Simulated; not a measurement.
The numbers below are computed, except where a source is named.
The curium ion Cm4+, 92 electrons, occupied as [Hg] 5f6 6p5 6d1 (not the ground configuration). Code: a radial shooting solver on a logarithmic mesh with Libxc functionals. Model: non-relativistic Kohn-Sham, PBE, spin-polarised, spherical densities, point nucleus; open shells are filled with parallel spins first (spin-orbit coupling, left out, can overturn this in heavy ions); relativity is left out, which matters for an element this heavy.

Local quantities along the radius. ELF = 1/(1 + alpha^2) is the electron localisation function; alpha = (tau - tau_W)/tau_unif compares the Pauli kinetic energy density with that of the uniform gas (summed over spins); r v_xc is r times the local exchange-correlation potential of spin up (hartree bohr); 4 pi r^2 rho is in e/bohr.

r (bohr)	ELF	alpha	r v_xc	4 pi r^2 rho
0.0007114	0.999	0.02440	-0.09286	3.548
0.0008215	0.999	0.02510	-0.1014	4.633
0.0009564	0.999	0.02599	-0.1117	6.118
0.001113	0.999	0.02707	-0.1235	8.046
0.001296	0.999	0.02838	-0.1368	10.53
0.001509	0.999	0.02998	-0.1520	13.70
0.001757	0.999	0.03197	-0.1691	17.70
0.002029	0.999	0.03430	-0.1873	22.41
0.002362	0.999	0.03740	-0.2086	28.49
0.00275	0.998	0.04137	-0.2321	35.85
0.003201	0.998	0.04652	-0.2579	44.57
0.003726	0.997	0.05334	-0.2859	54.64
0.004338	0.996	0.06255	-0.3158	65.90
0.00501	0.994	0.07448	-0.3456	77.37
0.005832	0.992	0.09215	-0.3779	89.76
0.00679	0.986	0.1178	-0.4102	101.6
0.007904	0.976	0.1563	-0.4415	112.0
0.009202	0.956	0.2155	-0.4706	119.8
0.01071	0.913	0.3084	-0.4960	124.1
0.01237	0.835	0.4450	-0.5160	124.8
0.0144	0.696	0.6617	-0.5325	122.4
0.01677	0.523	0.9554	-0.5453	118.6
0.01952	0.387	1.258	-0.5570	116.2
0.02272	0.335	1.409	-0.5774	118.1
0.02624	0.368	1.311	-0.6205	126.1
0.03055	0.476	1.049	-0.6943	140.8
0.03557	0.606	0.8060	-0.7783	158.8
0.04141	0.691	0.6694	-0.8522	173.9
0.0482	0.700	0.6545	-0.9048	180.2
0.05612	0.628	0.7698	-0.9321	175.4
0.06481	0.502	0.9957	-0.9398	164.6
0.07545	0.398	1.230	-0.9508	155.7
0.08783	0.409	1.201	-1.007	157.3
0.1023	0.528	0.9451	-1.116	168.3
0.119	0.646	0.7400	-1.216	176.6
0.1386	0.660	0.7178	-1.260	169.1
0.16	0.541	0.9205	-1.241	147.3
0.1863	0.366	1.315	-1.195	124.4
0.2169	0.360	1.333	-1.242	118.7
0.2525	0.542	0.9197	-1.400	128.5
0.294	0.698	0.6570	-1.519	132.9
0.3395	0.714	0.6331	-1.521	116.6
0.3952	0.560	0.8862	-1.398	83.65
0.4601	0.302	1.521	-1.226	55.26
0.5356	0.287	1.575	-1.212	44.27
0.6236	0.550	0.9053	-1.395	44.48
0.7259	0.702	0.6515	-1.494	42.75
0.8383	0.653	0.7285	-1.476	34.93
0.976	0.482	1.037	-1.381	24.47
1.136	0.356	1.345	-1.291	16.79
1.323	0.400	1.224	-1.267	12.59
1.54	0.550	0.9047	-1.258	9.803
1.793	0.634	0.7600	-1.196	6.962
2.07	0.590	0.8341	-1.062	4.292
2.41	0.411	1.198	-0.8548	2.113
2.806	0.181	2.128	-0.6701	0.8454
3.266	0.050	4.371	-0.5695	0.2762
3.803	0.010	9.877	-0.4830	0.07346
4.427	0.002	24.63	-0.3540	0.01554
5.112	0.000	67.62	-0.2238	0.002764
5.952	0.000	246.1	-0.1177	0.0003190

On this mesh the ELF has minima near r = 0.023, 0.075, 0.22, 0.54, 1.1 bohr, which separate the shells, and maxima near 0.048 (0.70), 0.14 (0.66), 0.34 (0.71), 0.73 (0.70), 1.8 (0.63).

The calculation behind this needed 0.25 s on one thread (processor not recorded).
